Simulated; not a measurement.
Telling isomers of C2H2OSn apart by their spectra

These gas-phase data were calculated for one isomer of C2H2OSn at r2SCAN-D4/def2-SVP (harmonic, unscaled wavenumbers; equilibrium rotational constants with average atomic masses):

```
rotational constants            : 21.51, 1.683, 1.561 GHz
all wavenumbers above 1500 cm⁻¹ : 3231, 2210, 1712
```

Candidates:

(1) `O=C=[CH][SnH]`, a singlet
(2) `C1=[CH][Sn][O]1`, a singlet

Task: Assign the data to one candidate and say why.

Result: Candidate (1). The band at 1712 cm⁻¹ lies where the Sn–H stretch is expected; (2) has no mode between 1650 and 2000 cm⁻¹.

The same quantities for all candidates:

|  | rotational constants (GHz) | wavenumbers above 1500 cm⁻¹ | E above the lowest, r2SCAN-D4/def2-SVP (kcal/mol) |
| --- | --- | --- | --- |
| (1) | 21.51, 1.683, 1.561 | 3231, 2210, 1712 | 0.0 |
| (2) | 12.13, 3.455, 2.689 | 3222, 2996 | 2.8 |

Harmonic stretches to hydrogen usually lie a few per cent above observed fundamentals. Each candidate is one conformer. Atoms past krypton carry core potentials. Programs: an electronic-structure code.

Time and hardware: 4 timed runs behind this (inputs of 6 atoms) needed 12 to 36 s of wall time each, on 2 threads of Intel Xeon at 2.7 GHz. Launch command: `dft run input.yaml --threads 2 --pin off --max-ram 4350MiB --events-out events.jsonl --progress --plain --runs-dir runs`. The hosts were shared, so the times are rough. The program was a development build.
